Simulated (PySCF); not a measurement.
Work out the structure from these simulated measurements.

Formula: C5H6F3P.

| Quantity | Value |
| --- | --- |
| NMR, other nuclei | isotropic shieldings of nuclei other than C and H, by class: 261 (1 F), 283 (1 F), 375 (1 F), 372 (1 P) ppm [GIAO PBE0/pcSseg-1] |
| Triplet | lowest triplet excitation (Tamm–Dancoff): 4.28 eV [TDA wB97X-D/def2-SVPD] |
| Rotational structure | rotational constants A, B, C: 2.415, 0.812, 0.766 GHz [GFN2-xTB] |
| Dipole | 1.92 D [wB97X-D/def2-SVPD] |
| UV, strongest line | among the 8 lowest singlet transitions: S8 at 7.50 eV (165 nm, f = 0.212) [TDDFT wB97X-D/def2-SVPD] |
| 13C NMR | chemical shifts (computed TMS as zero) by class: 169.7 (1 C), 148.7 (1 C), 138.2 (1 C), 130.3 (1 C), 9.3 (1 C) ppm [GIAO PBE0/pcSseg-1] |
| Polarisability | 89.3 au [wB97X-D/def2-SVPD] |
| UV, first state | lowest singlet excitation: 6.02 eV (206 nm, f = 0.129) [TDDFT wB97X-D/def2-SVPD] |
| 1H NMR | chemical shifts (computed TMS as zero) by class: 6.78 (1 H), 6.18 (1 H), 5.71 (1 H), 1.53 (3 H) ppm [GIAO PBE0/pcSseg-1] |

Electronic properties: PySCF, gas phase, density fitting. Levels stand in brackets. Geometry: GFN2-xTB, one conformer, isolated molecule. NMR values are class means; diastereotopic atoms form classes of their own.

Task: Give a SMILES that accounts for the data.

Result: Numbering: `[CH2:1]=[CH:2][P:3]([CH3:4])[C:5]([F:6])=[C:7]([F:8])[F:9]`. 5 carbons fall into 5 classes; from least to most shielded: =CF2 carbon [C7] (169.7 ppm), alkene CH carbon [C2] (148.7 ppm), vinylic C–F carbon [C5] (138.2 ppm), terminal =CH2 carbon [C1] (130.3 ppm), sp3 carbon bound to phosphorus [C4] (9.3 ppm). Hydrogen classes from least to most shielded: 1 H on an alkene CH carbon, C2 (6.78 ppm), 1 H on a terminal =CH2 carbon, C1 (6.18 ppm), 1 H on a terminal =CH2 carbon, C1 (5.71 ppm), 3 H on an sp3 carbon bound to phosphorus, C4 (1.53 ppm, a mean of values up to 0.6 ppm apart in this geometry). The other shieldings belong to: 261 ppm, vinyl fluorine [F9]; 283 ppm, vinyl fluorine [F8]; 375 ppm, vinyl fluorine [F6]; 372 ppm, phosphine phosphorus [P3]. The optimised geometry has point group C1 and is an asymmetric top. Structure: `C=CP(C)C(F)=C(F)F`. Computed isomers that give other values at the same levels: `CCC1=C(C(F)(F)F)P1` (13C chemical shifts (computed TMS as zero) by class: 146.6 (1 C), 133.3 (1 C), 111.6 (1 C), 29.1 (1 C), 15.8 (1 C) ppm); `CC#CP(C)C(F)(F)F` (13C chemical shifts (computed TMS as zero) by class: 141.4 (1 C), 114.3 (1 C), 78.7 (1 C), 12.9 (1 C), 6.1 (1 C) ppm); `C=C(C)PC(F)=C(F)F` (13C chemical shifts (computed TMS as zero) by class: 168.2 (1 C), 153.2 (1 C), 142.3 (1 C), 130.5 (1 C), 27.2 (1 C) ppm). The assignments are read from this structure; whether some other isomer fits the data as well wasn't checked.

Conformer computed: `[CH2:1]=[CH:2][P:3]([CH3:4])[C:5]([F:6])=[C:7]([F:8])[F:9]`: C1–C2–P3–C4 30°, C2–P3–C5–F6 -54°.

Wall-clock times with 15 atoms in the input: PBE0/pcSseg-1 NMR shielding (4 runs), 28 to 84 s each; TDDFT wB97X-D/def2-SVPD, 74 s. They ran on one thread of Arm Neoverse V1 or Arm Neoverse V2 (where recorded). Each time covers all that its run computed. Some hosts were shared, so the times are rough.
